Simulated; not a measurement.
All-electron atom: Ac0.25+ in [Rn] 5f0.25 6d1 7s1.5 (fractional occupations, a model configuration). Calculated with a radial shooting solver on a logarithmic mesh with Libxc functionals: scalar-relativistic Kohn-Sham, r2SCAN, spin-unpolarised, spherical densities, finite nucleus; meta-GGA in the generalised Kohn-Sham scheme; Fermi nuclear charge, rms radius 5.6697 fm.

Normalised radial functions P(r) = r R(r), r in bohr:

```
   r/bohr * 6d (the largest magnitude, 0.565, reaches the edge; | marks zero)
 0.003305                             *
 0.005342                             *
 0.008633                             *
  0.01406                             *
  0.02273                             |*
  0.03673                             | *
  0.05936                             |   *
  0.09669                             |    *
   0.1563                             |*
   0.2525                      *      |
   0.4081                           * |
   0.6595                             |          *
    1.074                             |   *
    1.736          *                  |
    2.806  *                          |
    4.535          *                  |
    7.387                      *      |
    11.94                            *|
```

6d: eigenvalue -3.066 eV, 3 radial nodes at r = 0.162, 0.440, 1.17 bohr, <r> = 3.55 bohr, 90 % of the charge inside 5.59 bohr.

The run behind this needed 0.44 s on one thread (processor not recorded).
